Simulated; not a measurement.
Task: Ra III, 86 electrons, occupied as [Rn]. Calculated with a radial shooting solver on a logarithmic mesh with Libxc functionals: non-relativistic Kohn-Sham, exchange-only B88, spin-polarised, spherical densities, point nucleus; relativity is left out, which matters for an element this heavy. Some entries of the table are withheld. Estimate them.

| orbital | occ. | eigenvalue (eV) | r(max) (bohr) |
|---|---|---|---|
| 1s | 2 | -91579.52 | 0.01141 |
| 2s | 2 | -15722.69 | 0.06183 |
| 2p | 6 | -15186.05 | 0.04787 |
| 3s | 2 | -3893.096 | 0.1676 |
| 3p | 6 | -3633.338 | 0.1572 |
| 3d | 10 | -3147.993 | 0.1228 |
| 4s | 2 | -950.5682 | 0.3681 |
| 4p | 6 | (1) | 0.3653 |
| 4d | 10 | (2) | 0.3538 |
| 4f | 14 | -313.8772 | 0.3043 |
| 5s | 2 | -204.3970 | 0.7724 |
| 5p | 6 | -160.9846 | (3) |
| 5d | 10 | -86.6716 | 0.8782 |
| 6s | 2 | -38.5133 | 1.705 |
| 6p | 6 | -27.1504 | (4) |

Result: 
(1) 4p eigenvalue (eV): -832.9629
(2) 4d eigenvalue (eV): -614.4061
(3) 5p r(max) (bohr): 0.8011
(4) 6p r(max) (bohr): 1.892

Cost: the calculation behind this took 0.28 s of wall time on one thread (processor not recorded).
